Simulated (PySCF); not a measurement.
In(H)2(Me)(AsH3) (CH₈AsIn), SMILES [AsH3].[InH2][CH3] (of its parts, which are bonded in the computed structure), neutral, multiplicity 1.

The structure is a stationary point at B3LYP-D3(BJ)/def2-SVP. The structure was generated by enumeration; whether it is a known compound was not checked. The def2 effective core potentials stand for the cores of In; spin–orbit coupling is left out.

Two levels are set side by side: PBE/def2-TZVP (PySCF) and r2SCAN/def2-TZVP (PySCF). Same geometry, gas phase. Differences are taken from unrounded values.

| quantity | PBE |
|---|---|
| orbital gap (eV) | 4.65 |
| highest occupied level (eV) | -6.00 |
| lowest empty level (eV) | -1.35 |
| dipole moment (D) | 2.80 |
| mean polarisability (bohr³) | 92.6 |

**Question.** These are the PBE values. What does r2SCAN give? (Estimate from the structure and the level; the computed values follow.)

**Answer.** 
```
quantity                     r2SCAN  PBE minus r2SCAN
---------------------------  ------  ----------------
orbital gap (eV)               5.26             -0.61
highest occupied level (eV)   -6.21              0.22
lowest empty level (eV)       -0.95             -0.40
dipole moment (D)              2.90             -0.09
mean polarisability (bohr³)    90.1               2.5
```

Rough cost on one machine, each run with all the roots and properties that it gave: r2SCAN against PBE about 3 times.
